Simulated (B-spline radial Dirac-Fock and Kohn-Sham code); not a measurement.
# Es³⁺: scattering cross sections and density moments

System: Es³⁺, [Rn] 5f9 7s1 (not the ground configuration).

The computed values come from a radial finite-basis atomic code: Dirac-Fock densities.

| Property | Result |
| --- | --- |
| Sum of ⟨r⟩ | 49.45 bohr |
| Sum of ⟨r²⟩ | 55.03 bohr² |
| Sum of ⟨1/r⟩ | 901.11 per bohr |
| Langevin diamagnetic susceptibility | -43.6 × 10⁻⁶ cm³/mol |
| Lamb shielding (α²/3)Σ⟨1/r⟩ | 16000 ppm |

Coherent scattering is the Thomson cross section weighted by f₀², without anomalous dispersion; incoherent scattering is Klein-Nishina weighted by S. The Lamb formula is the non-relativistic shielding expression. Electron correlation is left out.

| hν (keV) | coherent (b) | incoherent (b) | incoherent per electron (b) |
| --- | --- | --- | --- |
| 1 | 5971 | 0.9274 | 0.00966 |
| 17.4793 | 1480 | 23.88 | 0.249 |
| 30 | 753.1 | 30.91 | 0.322 |
| 50 | 366.6 | 36.16 | 0.377 |
| 100 | 121.3 | 38.59 | 0.402 |
| 200 | 36.82 | 35.45 | 0.369 |
| 500 | 6.930 | 26.86 | 0.280 |
| 1000 | 1.851 | 20.00 | 0.208 |

Incoherent scattering overtakes coherent scattering between 200 and 500 keV.
